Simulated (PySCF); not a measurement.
Two-component Hartree-Fock for Po⁴⁹⁺ (polonium, charge +49)

Start: [Ar] 3d10 4s2 4p5; 4p1/2 filled at m_j = -1/2, +1/2; 4p3/2 filled at m_j = -1/2, +1/2, +3/2. Calculated with PySCF 2.14 in an uncontracted even-tempered set (16 s from 7.1 bohr⁻², ratio 2.8; 14 p from 9.3 bohr⁻², ratio 2.8; 8 d from 16 bohr⁻², ratio 2.8; 4 f from 42 bohr⁻², ratio 3): generalised Hartree-Fock with the X2C-1e Hamiltonian and a Gaussian nucleus; one run each with spin-orbit coupling (SO) switched off, then screened by Boettger's factors.

```csv
spinor shell,electrons,"ε, spin-free (eV)","ε, screened SO (eV)",weight of nominal j (screened SO),"rms radius, screened SO (bohr)"
1s1/2,2,-96231.6,-96184.2,1.000,0.0175
2s1/2,2,-19635.5,-19619.3,1.000,0.0706
2p1/2,2,-17153.5,-18940.2,1.000,0.0595
3s1/2,2,-6676.4,-6670.0,1.000,0.178
3p1/2,2,-5952.4,-6371.9,1.000,0.169
3p3/2,4,-5952.4,-5786.7,1.000,0.186
3d3/2,4,-5246.5,-5317.0,1.000,0.161
3d5/2,6,-5246.5,-5193.4,1.000,0.165
4s1/2,2,-3113.2,-3111.0,1.000,0.374
4p1/2,2,-2852.0,-2985.4,1.000,0.365
4p3/2,3,-2852.0,-2798.9,1.000,0.387
```

(1) Where does 2p3/2 lie, and what is the 2p spin-orbit splitting (screened SO)?

```csv
quantity,spin-free,screened SO
E (hartree),-20438.61925,-20485.59818
M_J,3/2,3/2
⟨J²⟩,3.751,3.751
⟨L²⟩,2.000,2.122
⟨S²⟩,0.750,0.872
```

Each row is a mean over spinors that exchange with the open shell spreads.

Breit and QED terms are absent; they matter most for the inner s and p1/2 levels.

Densities and radii are taken from the X2C orbitals without a picture-change correction, which distorts them close to the nucleus.

Without spin-orbit coupling the j labels of p, d and f shells carry no meaning; the spin-free column gives the mean over the occupied spinors of each nl shell.

Answers

(1) At -16473.0 eV, 2467.2 eV above 2p1/2.
